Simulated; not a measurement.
Q: These are the eigenvalues of the occupied orbitals of an atom or ion with whole-number occupations (Ry). All-electron calculation, scalar-relativistic Kohn-Sham, LDA (Slater exchange, Perdew-Wang correlation), spin-polarised, spherical densities, point nucleus. Program: a radial shooting solver on a logarithmic mesh with Libxc functionals.

| orbital | eigenvalue |
|---|---|
| 1s up | -7727.376 |
| 1s down | -7726.622 |
| 2s up | -1780.500 |
| 2s down | -1779.845 |
| 2p up | -1582.549 |
| 2p down | -1581.749 |
| 3s up | -720.6213 |
| 3s down | -718.3931 |
| 3p up | -663.1519 |

Which element is it, and in what charge state? The configuration may be excited. Open shells, if any, are filled with parallel spins first.

A: Z = 86, radon, charge +72: Rn72+ in [Ne] 3s2 3p2. The list shows which subshells hold electrons but not how many an open one holds; the 1s level, -3863.7 hartree, gives Z - s = 87.9 by -(Z - s)^2/2, which with screening and relativity narrows Z to a few neighbours, and the depths of the outer levels then fix element, charge and occupations together.

Time and hardware: the run behind this took 0.13 s (wall time) on one thread (processor not recorded).
